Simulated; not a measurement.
Program: an electronic-structure code.

Input:

```yaml
crystal:
  lattice:
    - [6.32, 0.0, 0.0]
    - [0.0, 6.32, 0.0]
    - [0.0, 0.0, 6.32]
  atoms:
    - { symbol: W, position: [-1.522e-05, 0.00763886, 0.00010593] }
    - { symbol: W, position: [0.49900735, 0.0076316, 0.00010656] }
    - { symbol: W, position: [-1.255e-05, 0.50665034, 0.00010656] }
    - { symbol: W, position: [-0.00926298, -0.00161317, 0.50009866] }
    - { symbol: W, position: [0.24950448, 0.25713448, 0.29548997] }
    - { symbol: W, position: [0.49900681, 0.50665583, 0.00010816] }
    - { symbol: W, position: [0.50824702, -0.0016218, 0.50009941] }
    - { symbol: W, position: [0.74948921, 0.25714316, 0.25177341] }
    - { symbol: W, position: [-0.00925004, 0.51589356, 0.50010155] }
    - { symbol: W, position: [0.24949203, 0.75713852, 0.25176619] }
    - { symbol: W, position: [0.24950664, 0.25713522, 0.7047023] }
    - { symbol: W, position: [0.50824597, 0.51589446, 0.50010324] }
    - { symbol: W, position: [0.74949861, 0.75713829, 0.24455534] }
    - { symbol: W, position: [0.74949009, 0.25714086, 0.74843362] }
    - { symbol: W, position: [0.24949066, 0.75713879, 0.74844089] }
    - { symbol: W, position: [0.7495005, 0.75714213, 0.75564613] }
    - { symbol: "N", position: [0.24951771, 0.25713129, 9.547e-05] }
basis:
  ecutwfc: 420.0
kpoints:
  mp_grid: { grid: [3, 3, 3] }
hamiltonian:
  xc: pbesol
scf:
  occupations: { method: fermi_dirac, width: 0.1 }
  lower_state_search: "off"
  max_iter: 74
neb:
  images: 2
  f_tol: 0.05
  max_iterations: 8
  order_check: false
  climbing: false
  final_atoms:
    - { symbol: W, position: [-0.00176429, -0.00044088, -0.00653051] }
    - { symbol: W, position: [0.50145378, -0.00042949, -0.0065529] }
    - { symbol: W, position: [-0.04553948, 0.499602, -0.00649901] }
    - { symbol: W, position: [0.00527157, -0.00035279, 0.49373822] }
    - { symbol: W, position: [0.2498255, 0.25007389, 0.24301493] }
    - { symbol: W, position: [0.545194, 0.49961327, -0.00642713] }
    - { symbol: W, position: [0.4944208, -0.00035554, 0.49370974] }
    - { symbol: W, position: [0.74985797, 0.24063568, 0.25214229] }
    - { symbol: W, position: [-0.00185994, 0.49954349, 0.49345309] }
    - { symbol: W, position: [0.24982617, 0.74930679, 0.24318863] }
    - { symbol: W, position: [0.24982977, 0.25021719, 0.74411245] }
    - { symbol: W, position: [0.50154853, 0.4995382, 0.49349426] }
    - { symbol: W, position: [0.74985356, 0.75841609, 0.25220989] }
    - { symbol: W, position: [0.74986082, 0.24089732, 0.73471086] }
    - { symbol: W, position: [0.24983148, 0.74877815, 0.74406434] }
    - { symbol: W, position: [0.74985794, 0.75830952, 0.73464548] }
    - { symbol: "N", position: [0.24982771, 0.49963041, -0.00613765] }
  n_images: 5
```

Run as:

```bash
$ dft run input.yaml --threads 4 --pin off --max-ram 10240MiB --backend cpu --events-out ev --progress --plain --runs-dir out
```

Question: What happens when this is run?

Answer: The input was rejected before any iteration.

```
Error: YAML parse error: error: line 58 column 3: unknown field `n_images`, expected one of images, spring, climbing, order_check, relax_end_points, f_tol, exx_force_gate, max_iterations, max_displacement, density_extrapolation, optimiser, initial_path, freeze_fraction, magnetization_jump, magnetization_bend, levels_near_fermi, parallel_images, constraints, final_atoms
  --> <input>:58:3
   |
56 |     - { symbol: W, position: [0.74985794, 0.75830952, 0.73464548] }
57 |     - { symbol: "N", position: [0.24982771, 0.49963041, -0.00613765…
58 |   n_images: 5
   |   ^ unknown field `n_images`, expected one of images, spring, climbing, order_check, relax_end_points, f_tol, exx_force_gate, max_iterations, max_displacement, density_extrapolation, optimiser, initial_path, freeze_fraction, magnetization_jump, magnetization_bend, levels_near_fermi, parallel_images, constraints, final_atoms
59 | checkpoint: { write: ck, compress: false, write_wavefunctions: fals…
```

Timing: the PBEsol path search behind this (17 atoms in its input) lasted 0.04 s of wall time on 4 threads of AMD EPYC 7R13 (Zen 3). The host was shared, and the program was a development build.
